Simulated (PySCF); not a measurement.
`c1c(C#N)cc[o+]c1` (charge +1). Method used: PBE0/def2-SVP geometry optimisation, gas phase (PySCF 2.14.0).

```
atom  x, y, z in Å
N1     3.1835    0.4742    0.0348
C2     2.0323    0.3397    0.0317
C3     0.6163    0.1736    0.0267
C4    -0.2328    1.2971    0.0120
C5    -1.5889    1.0794    0.0069
O6    -2.0837   -0.1430    0.0154
C7    -1.3205   -1.2187    0.0299
C8     0.0491   -1.1156    0.0361
H9     0.1589    2.3161    0.0047
H10   -2.3602    1.8532   -0.0042
H11   -1.8919   -2.1499    0.0357
H12    0.6658   -2.0163    0.0479
```

**Question.** What is the longest distance between nuclei?

**Answer.** N1···H11 and N1···H10, 5.714 Å down to 5.713 Å.

**Question.** Give the dihedral angles C3–C4–C5–H10, C8–C3–C4–H9, C2–C3–C4–H9, O6–C7–C8–H12.

**Answer.** C3–C4–C5–H10 180° (antiperiplanar); C8–C3–C4–H9 180° (antiperiplanar); C2–C3–C4–H9 0° (synperiplanar); O6–C7–C8–H12 180° (antiperiplanar). Dihedral signs follow IUPAC: positive where, seen along the central bond, the front bond turns clockwise onto the rear one.

**Question.** Work out the bond lengths C3–C8, C4–C5, C5–O6, C7–C8, C8–H12 in pm.

**Answer.** For C3–C8 the difference vector is (-0.5672, -1.2892, 0.0094) Å, of length 1.4085 Å. C3–C8 140.8; C4–C5 137.3; C5–O6 131.9; C7–C8 137.3; C8–H12 109.2 pm.

**Question.** Where is the centre of mass (commonest isotopes), and what is the radius of gyration?

**Answer.** Mass 106.029 u; centre at (0.023, 0.104, 0.024) Å; Rg = √(Σ m r²/M) = 1.980 Å. As Ia + Ib + Ic = 2 Σ m r², the three principal moments sum to 831.3 u·Å².

**Question.** What are the angles C2–C3–C4, C3–C4–C5, C3–C4–H9, O6–C5–H10, C8–C7–H11, C3–C8–C7?

**Answer.** From the scalar product of the two bond vectors; for C2–C3–C4 it is -1.0158 Å² over 1.4257 × 1.4083 Å², cos θ = -0.5059. C2–C3–C4 120.4°; C3–C4–C5 118.0°; C3–C4–H9 121.9°; O6–C5–H10 113.1°; C8–C7–H11 125.8°; C3–C8–C7 118.0°.

**Question.** What is the repulsion energy of the bare nuclei, Σ ZA·ZB/RAB?

**Answer.** 314.89 Eh over 66 pairs, with full nuclear charges and distances in bohr; the largest single term is 19.26 Eh (C5 with O6, or a pair equal to it).

**Question.** How far apart are these pairs, which share no bond: C2···H10, C3···O6, C4···H10, C4···H11, C8···H11, H9···H10?

**Answer.** C2···H10 4.646 Å (4 bonds apart); C3···O6 2.719 Å (3 bonds apart); C4···H10 2.199 Å (2 bonds apart); C4···H11 3.826 Å (4 bonds apart); C8···H11 2.199 Å (2 bonds apart); H9···H10 2.561 Å (3 bonds apart).

**Question.** Write the matrix of distances between heavy atoms (Å, lower triangle).

**Answer.** 
```
N1    0.000
C2    1.159  0.000
C3    2.585  1.426  0.000
C4    3.514  2.459  1.408  0.000
C5    4.811  3.696  2.384  1.373  0.000
O6    5.303  4.144  2.719  2.345  1.319  0.000
C7    4.812  3.697  2.385  2.741  2.314  1.319  0.000
C8    3.515  2.460  1.408  2.429  2.739  2.344  1.373  0.000
```

The point group is C2v within 0.08 Å; differences among equivalent distances and angles are scatter left by the optimiser. Whether it is a minimum is left open (no frequencies). Geometry: PBE0/def2-SVP; no solvent, vibrations or thermal averaging.

The PBE0/def2-SVP geometry optimisation behind this (12 atoms in its input) took 23 s (wall time) on one thread of Arm Neoverse V1, with a peak memory of 0.59 GiB. The host was shared with other jobs, which can slow a run.
